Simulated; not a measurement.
Input:

```yaml
crystal:
  periodic: [false, false, false]
  atoms:
    - { symbol: Si, position_ang: [-0.5089, 1.1597, 0.0416] }
    - { symbol: F, position_ang: [-1.6026, -0.4314, -0.5138] }
    - { symbol: Cl, position_ang: [-0.9641, 1.9061, -1.7864] }
    - { symbol: Cl, position_ang: [-1.8852, 1.4153, 1.5044] }
    - { symbol: Cl, position_ang: [0.9233, 2.5952, 0.6612] }
    - { symbol: H, position_ang: [-0.725, -1.2404, -0.4191] }
    - { symbol: Si, position_ang: [1.0344, -0.9184, 0.1579] }
    - { symbol: H, position_ang: [1.4147, -1.4079, 1.475] }
    - { symbol: H, position_ang: [0.1375, -2.0986, -0.3779] }
    - { symbol: H, position_ang: [2.1759, -0.9795, -0.7428] }
magnetization:
  spin_polarized: true
basis:
  gaussian: { orbitals: STO-3G }
hamiltonian:
  xc: r2scan
relax:
  f_tol: 0.15
  max_steps: 25
  restrain:
    - { distance: [0, 6], at: 2.22, k: 30.0 }
    - { distance: [5, 1], at: 0.88, k: 30.0 }
    - { distance: [0, 1], at: 2.98, k: 30.0 }
    - { distance: [5, 6], at: 2.72, k: 30.0 }
output:
  orbitals: {}
```

Run as:

```bash
$ dft run input.yaml --threads 2 --pin off --max-ram 3072MiB --backend cpu --events-out ev --progress --plain --runs-dir out
```

Hardware: 2 threads of Arm Neoverse V1, with other jobs on the host.

**Question.** Roughly how long does this run take, and how much memory?

**Answer.** 53 s, with a peak of 0.24 GiB, for 8 ionic steps.
